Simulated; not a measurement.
Question: At, configuration [Hg] 6p4 7d1 (not the ground configuration). Calculated with a radial shooting solver on a logarithmic mesh with Libxc functionals: Dirac Kohn-Sham, PBE, spin-unpolarised, spherical densities, point nucleus; open shells are shared between the two j in proportion to 2j + 1. Some entries of the table are withheld. Estimate them.

orbital     occ.  eigenvalue (hartree)  <r^2> (bohr^2)
1s1/2          2             -3519.307             (1)
2s1/2          2             -637.5855             (2)
2p1/2          2             -613.0212             (3)
2p3/2          4             -517.4446             (4)
3s1/2          2             -155.7213         0.03139
3p1/2          2             -144.6256         0.02843
3p3/2          4             -123.0787         0.03470
3d3/2          4                   (5)         0.02633
3d5/2          6                   (6)         0.02801
4s1/2          2             -36.86176          0.1489
4p1/2          2             -31.99808          0.1503
4p3/2          4             -26.61734          0.1803
4d3/2          4             -18.75206          0.1847
4d5/2          6             -17.74909          0.1948
4f5/2          6                   (7)          0.2044
4f7/2          8                   (8)          0.2102
5s1/2          2              -7.07731          0.6974
5p1/2          2              -5.34189          0.7843
5p3/2          4              -4.24629          0.9535
5d3/2          4              -1.78323           1.391
5d5/2          6              -1.63912           1.486
6s1/2          2              -0.93968           4.164
6p1/2    1.33333              -0.54296           5.864
6p3/2    2.66667              -0.42004           7.516
7d3/2        0.4              -0.02447           253.2
7d5/2        0.6              -0.02386           257.1

Answer: 
(1) 1s1/2 <r^2> (bohr^2): 0.0003248
(2) 2s1/2 <r^2> (bohr^2): 0.004850
(3) 2p1/2 <r^2> (bohr^2): 0.003395
(4) 2p3/2 <r^2> (bohr^2): 0.004571
(5) 3d3/2 eigenvalue (hartree): -105.0758
(6) 3d5/2 eigenvalue (hartree): -100.5468
(7) 4f5/2 eigenvalue (hartree): -7.50098
(8) 4f7/2 eigenvalue (hartree): -7.26236

The run behind this took 0.31 s of wall time on one thread (processor not recorded).
